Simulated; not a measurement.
Gas-phase electronic energies from the program, PBE0-D4/def2-TZVP geometries. CBS: MP2 limit from def2 TZ/QZ plus the TZ coupled-cluster correction, frozen cores. DFT in def2-TZVPP. B3LYP here is the variant with VWN-RPA as its local correlation; programs differ in this. Each species was taken in one conformer, which may not be the lowest.

Consider the ligand exchange at the Si–C bond: `N=C([SiH3])CCl` + `N[SiH2][SiH2]Cl` → `[SiH3]N[SiH2][SiH2]Cl` + `N=CCCl`.

| level | ΔE (kcal/mol) |
| --- | --- |
| PBE-D4 | -13.5 |
| r2SCAN-D4 | -15.1 |
| B3LYP-D4 | -15.7 |
| B2PLYP | -15.4 |
| r2SCAN | -14.9 |
| B3LYP | -14.5 |
| CCSD/def2-TZVPP | -16.4 |
| MP2/def2-QZVPP | -16.2 |

Problem. What does CCSD(T)/CBS give? (Estimate.)

Solution. The program gave: -15.8 kcal/mol. The listed levels differ from it by 2.3, 0.7, 0.1, 0.4, 0.9, 1.3, -0.6, -0.4 kcal/mol.

Largest T1 diagnostic among the species: 0.012.

The D4 term adds −1.2 kcal/mol with B3LYP and −0.7 kcal/mol with PBE0; it sums over pairs of atoms, weighted by their polarisabilities, and B3LYP, whose exchange is more repulsive, gets the larger term. In def2-TZVPP, CCSD(T) changes the Hartree–Fock value by +2.1 kcal/mol (the triples alone add +0.5 kcal/mol) and MP2 changes it by +1.9 kcal/mol.

CCSD(T)/CBS has its own doubt, a few kJ/mol and more with outer-core shells, so smaller differences from it don't rank the levels.

Wall times of runs on species here (8 to 13 atoms): PBE-D4/def2-TZVPP single point (4 runs), 2.5 to 6 s each; B3LYP-D4/def2-TZVPP single point (4 runs), 3.9 to 14 s each; PBE0-D4/def2-TZVP relaxation (4 runs), 20 s to 1.7 min each; CCSD(T)/def2-TZVPP single point (4 runs), 54 s to 10 min each. They ran on 2 to 4 threads of various Arm Neoverse and Intel Xeon processors. The hosts were shared, and the program was a development build.
